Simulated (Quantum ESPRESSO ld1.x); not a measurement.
All-electron atom: the nobelium ion No+ in [Rn] 5f12.5 7s1 7p1.5 (fractional occupations, a model configuration). All-electron calculation, scalar-relativistic Kohn-Sham, LDA (Slater exchange, Perdew-Zunger correlation), spin-polarised, spherical densities, point nucleus; open shells are filled with parallel spins first. Program: ld1.x of Quantum ESPRESSO 7.5.

Unscreened Slater integrals over Kohn-Sham orbitals (eV). They are taken over the spin-up orbitals.

integral     value
F0(7p,7p)   5.9908
F2(7p,7p)   3.3158
F0(7p,7s)   6.7299
G1(7p,7s)   3.6366
F0(7p,5f)   7.7409
F2(7p,5f)   1.1870
G2(7p,5f)  0.30751
G4(7p,5f)  0.27394
F0(7p,6p)   7.5112
F2(7p,6p)   1.7997
G0(7p,6p)  0.31843
G2(7p,6p)  0.44092
F0(7s,7s)   8.0831
F0(7s,5f)   10.231
G3(7s,5f)  0.53692
F0(7s,6p)   9.8108
G1(7s,6p)   1.1203
F0(5f,5f)   24.880
F2(5f,5f)   12.358
F4(5f,5f)   8.0881
F6(5f,5f)   5.9482
F0(5f,6p)   18.795
F2(5f,6p)   7.9713
G2(5f,6p)   4.8373
G4(5f,6p)   3.6212
F0(6p,6p)   16.332
F2(6p,6p)   8.9202

Derived for the open shells (J is the average intra-shell exchange parameter used in DFT+U). 5f: F4/F2 = 0.654, F6/F2 = 0.481, J = (286 F2 + 195 F4 + 250 F6)/6435 = 1.025 eV. 7p: J = F2/5 = 0.6632 eV.

Cost: the calculation behind this needed 3.3 s on one thread (processor not recorded).
